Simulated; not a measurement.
Species: Mc. Configuration: [Rn] 5f14 6d10 7s1 7p3 6f1 (a chosen configuration; the ground configuration is not known).

All-electron calculation, scalar-relativistic Kohn-Sham, B86b exchange with PBE correlation, spin-polarised, spherical densities, finite nucleus; open shells are filled with parallel spins first (spin-orbit coupling, left out, can overturn this in heavy ions); Fermi nuclear charge, rms radius 6.1 fm (estimated from 0.836 A^(1/3) + 0.57 fm). Program: a radial shooting solver on a logarithmic mesh with Libxc functionals.

Energy parts (eV):
total: -1372230.13
kinetic: 1862216.17
electron-nucleus: -3697041.51
Hartree: 482215.58
exchange-correlation: -19620.37

Orbitals (lengths in bohr, moments of r in powers of bohr; r(90%) holds 90 % of the orbital's charge):
1s up: occ. 1; eigenvalue (eV) -206876.1; r(90%) 0.0179
1s down: occ. 1; eigenvalue (eV) -206876.0; r(90%) 0.0179
2s up: occ. 1; eigenvalue (eV) -42705.30; r(90%) 0.0621
2s down: occ. 1; eigenvalue (eV) -42705.27; r(90%) 0.0621
2p up: occ. 3; eigenvalue (eV) -31428.31; r(90%) 0.0662
2p down: occ. 3; eigenvalue (eV) -31428.28; r(90%) 0.0662
3s up: occ. 1; eigenvalue (eV) -11532.49; r(90%) 0.152
3s down: occ. 1; eigenvalue (eV) -11532.46; r(90%) 0.152
3p up: occ. 3; eigenvalue (eV) -8536.186; r(90%) 0.170
3p down: occ. 3; eigenvalue (eV) -8536.155; r(90%) 0.170
3d up: occ. 5; eigenvalue (eV) -6819.811; r(90%) 0.162
3d down: occ. 5; eigenvalue (eV) -6819.783; r(90%) 0.162
4s up: occ. 1; eigenvalue (eV) -3349.704; r(90%) 0.313
4s down: occ. 1; eigenvalue (eV) -3349.662; r(90%) 0.313
4p up: occ. 3; eigenvalue (eV) -2381.610; r(90%) 0.357
4p down: occ. 3; eigenvalue (eV) -2381.564; r(90%) 0.357
4d up: occ. 5; eigenvalue (eV) -1729.465; r(90%) 0.377
4d down: occ. 5; eigenvalue (eV) -1729.415; r(90%) 0.377
4f up: occ. 7; eigenvalue (eV) -1138.062; r(90%) 0.368
4f down: occ. 7; eigenvalue (eV) -1138.015; r(90%) 0.368
5s up: occ. 1; eigenvalue (eV) -902.1251; r(90%) 0.603
5s down: occ. 1; eigenvalue (eV) -902.0517; r(90%) 0.603
5p up: occ. 3; eigenvalue (eV) -577.8329; r(90%) 0.707
5p down: occ. 3; eigenvalue (eV) -577.7595; r(90%) 0.707
5d up: occ. 5; eigenvalue (eV) -337.7845; r(90%) 0.808
5d down: occ. 5; eigenvalue (eV) -337.6874; r(90%) 0.808
5f up: occ. 7; eigenvalue (eV) -119.9105; r(90%) 0.980
5f down: occ. 7; eigenvalue (eV) -119.7830; r(90%) 0.980
6s up: occ. 1; eigenvalue (eV) -184.3801; r(90%) 1.21
6s down: occ. 1; eigenvalue (eV) -184.1958; r(90%) 1.21
6p up: occ. 3; eigenvalue (eV) -93.8262; r(90%) 1.53
6p down: occ. 3; eigenvalue (eV) -93.5733; r(90%) 1.52
6d up: occ. 5; eigenvalue (eV) -29.6729; r(90%) 2.16
6d down: occ. 5; eigenvalue (eV) -28.7895; r(90%) 2.11
6f up: occ. 1; eigenvalue (eV) -0.4737; r(90%) 22.3
7s up: occ. 1; eigenvalue (eV) -26.2043; r(90%) 2.88
7s down: occ. 0; eigenvalue (eV) -24.1656; r(90%) 2.85
7p up: occ. 3; eigenvalue (eV) -10.5981; r(90%) 4.18
7p down: occ. 0; eigenvalue (eV) -8.0886; r(90%) 4.25
7d up: occ. 0; eigenvalue (eV) -1.8971; r(90%) 9.12

The highest occupied level is 6f up at -0.474 eV. The configuration is held as typed, so some empty levels lie below it. Spin moment in Bohr magnetons: 5. The electron density at the nucleus is 5.386e+07 e/bohr^3 (large components only).

Time and hardware: the run behind this took 0.55 s (wall time) on one thread (processor not recorded).
